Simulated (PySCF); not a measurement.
Si(F)(Me)2(NH2) (C2H8FNSi), SMILES C[Si](C)(N)F. Heavy atoms are numbered as in [CH3:1][Si:2]([CH3:3])([NH2:4])[F:5]. Hydrogens are named by the atom that carries them.

The structure is a stationary point at ωB97X-D3(BJ)/def2-SVP. This is a generated structure with no PubChem entry under its InChIKey; it may be hypothetical. The values are those of a single conformer.

These are PBE/def2-TZVP (PySCF) values and carry that method's errors.

ESP charges are fitted to the potential on shells at 1.4 to 2.0 van der Waals radii. Atomic charges (e), one atom of each kind:

```
atom      Mulliken  meta-Löwdin  Löwdin     ESP fit
--------  --------  -----------  ------  ----------
C1 (CH3)     -0.48        -0.63   -0.43  (withheld)
Si2           0.61         1.21   -0.02        1.18
N4 (NH2)     -0.59        -0.73   -0.23  (withheld)
F5           -0.31        -0.51   -0.01       -0.42
H on C1       0.13         0.14    0.13        0.16
H on N4       0.23         0.24    0.16  (withheld)
```

Question: Some entries are withheld; supply them. (An estimate is asked for; the answer gives what the named calculation found.)

Answer: 
- C1 (CH3), ESP fit: -0.71
- N4 (NH2), ESP fit: -1.15
- H on N4, ESP fit: 0.40

Computed Mayer and Wiberg (Löwdin basis) orders of the bonds:
```
bond    Mayer  Wiberg
------  -----  ------
C1–Si2   1.00    1.18
Si2–C3   1.00    1.18
Si2–N4   1.18    1.52
Si2–F5   1.13    1.63
```
